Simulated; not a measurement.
Reactions of C3H5I (`C=CCI`).

Calculated with an electronic-structure code (gas phase, PBE0-D4/def2-TZVP geometries, no zero-point term in ΔE). CBS: MP2 limit from def2 TZ/QZ plus the TZ coupled-cluster correction, frozen cores. This one scheme is used for every species. def2 core potentials past Kr. For I, Te outer-core shells are correlated without core-valence functions, which leaves a few kJ/mol of doubt a bond. Each species was taken in one conformer, which may not be the lowest.

```
                                          reaction  CCSD/CBS(def2) (kJ/mol)  CCSD(T)/CBS(def2) (kJ/mol)
                `C=CCI` + H₂Te → `[TeH]CI` + `C=C`                       17                          15
                  `C=CCI` + CH₃OH → `COCI` + `C=C`                       41                          39
                     `C=CCI` + H₂S → `C=CS` + `CI`                       17                          17
                     `C=CCI` + HCl → `C=CCCl` + HI                       24                          26
`C=CCI` + `C[SiH2][TeH]` → `C=C[Te][SiH2]C` + `CI`                        8                           5
       `C=CCI` + `F[SiH2]F` → `C=CC[SiH](F)F` + HI                      -47                         -45
```

Largest T1 diagnostic: 0.012, for `C=CS`.

Wall-clock times of runs on species here: PBE0-D4/def2-TZVP vibrational analysis (15 runs), 1.5 s to 5.9 min each. They ran on 2 to 4 threads of various AMD EPYC, Arm Neoverse and Intel Xeon processors (where recorded), plus one NVIDIA H100 GPU for one of the runs. Some shared hosts and GPUs; development build.
